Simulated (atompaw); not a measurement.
## vanadium (V): PAW (atompaw) pseudisation with PBEsol, scalar-relativistic reference atom.

The input file (atompaw 4.2.0.5):

```
V 23
GGA-PBESOL scalarrelativistic loggrid 1500 logderivrange -2 5 176
4 4 3 0 0 0
4 1 0
3 2 3
0 0 0
c
c
c
v
c
c
v
v
2
3.00 2.80 2.85 2.40
y
-0.05
n
y
0.35
n
y
4.65
n
custom rrkj gramschmidtortho sinc
3 0.5 troulliermartins
3.00
2.45
3.00
3.00
2.55
2.55
PWSCFOUT
UPFDX 0.0125d0 UPFXMIN -7.d0 UPFZMESH 23.d0
END
```

Command:

```bash
atompaw < V.input > V.log
```

Resulting log (summary file):

```
Completed calculations for V (AE)

 Exchange-correlation type: GGA, Perdew-Burke-Ernzerhof modified (PBEsol)

 Radial integration grid is logarithmic
 r0 =   3.5730895E-04 h =   8.2181060E-03   n =      1500 rmax =   8.0000000E+01

 Scalar relativistic calculation

 AEatom converged in  35 iterations
   nz     =  23.00
   delta  =       2.433713099208E-17

 All Electron Orbital energies:
  n  l      occupancy      energy
  1  0      2.0000000E+00 -3.9383379E+02
  2  0      2.0000000E+00 -4.4238037E+01
  3  0      2.0000000E+00 -5.1474524E+00
  4  0      2.0000000E+00 -3.4662216E-01
  2  1      6.0000000E+00 -3.6954370E+01
  3  1      6.0000000E+00 -3.2300390E+00
  4  1      0.0000000E+00 -1.0476633E-01
  3  2      3.0000000E+00 -3.8101352E-01

 Total energy
   Total                    :    -1895.97038659044301

 ---
 Completed calculations for V (SC)

 Exchange-correlation type: GGA, Perdew-Burke-Ernzerhof modified (PBEsol)

 Radial integration grid is logarithmic
 r0 =   3.5730895E-04 h =   8.2181060E-03   n =      1500 rmax =   8.0000000E+01

 Scalar relativistic calculation

 SCatom converged in   1 iterations
   nz     =  23.00
   delta  =       7.147460229151E-18

 Valence Electron Orbital energies:
  n  l      occupancy      energy
   4  0      2.0000000E+00 -3.4662216E-01
   4  1      0.0000000E+00 -1.0476633E-01
   3  2      3.0000000E+00 -3.8101352E-01

 Total energy
   Total                    :    -1895.97038659051827
   Valence                  :      -94.93162669162211

 PAW parameters:
       lmax =            2
         rc =    3.0128553059558079
        irc =         1101
   rc_shape =    2.8211238361903268
    rc_vloc =    2.8678815050663813
    rc_core =    2.4132392004095853
   Vloc: Norm-conserving Troullier-Martins with l= 3;e=   5.0000E-01
   Projector type: RRKJ pseudization + Gram-Schmidt ortho.
   Sinc^2 compensation charge shape zeroed at   2.8211E+00

 Number of basis functions     6
 No.   n  nodes  l      Energy         Cp coeff         Occ
  1    4    3    0   -0.3466222E+00  0.1000000E+01  0.2000000E+01
  2  999    4    0   -0.5000000E-01 -0.1694506E-01  0.0000000E+00
  3    4    2    1   -0.1047663E+00  0.1000000E+01  0.0000000E+00
  4  999    3    1    0.3500000E+00  0.5789154E-02  0.0000000E+00
  5    3    0    2   -0.3810135E+00  0.1000000E+01  0.3000000E+01
  6  999    1    2    0.4650000E+01 -0.7864759E-02  0.0000000E+00

 Eigenvalues of overlap operator (in the basis of projectors):
    1        1.79266329E-01
    2        4.13336868E-01
    3        3.35417528E+00
    4        4.59160586E+00
    5        8.27642564E+00
    6        1.84998801E+05

 Orbital leakage outside PAW augmentation regions
   orb  is_core?  %out_of_sphere
   1 0    T           0.00
   2 0    T           0.00
   3 0    T           0.02
   4 0    F          54.92
   2 1    T           0.00
   3 1    T           0.09
   4 1    F          80.51
   3 2    F           5.90

 Summary of PAW energies
   Total valence energy     :    -94.93162859544256
   Smooth energy            :      2.31044034868020
   One center               :    -97.24206894412276
   Smooth kinetic           :      3.63769113141599
   Vloc energy              :     -0.96198262984459
   Smooth exch-corr         :     -2.07870305541704
   One-center xc            :    -86.05527654263211
```

The run took about 5.6 s on one core of a shared server CPU.
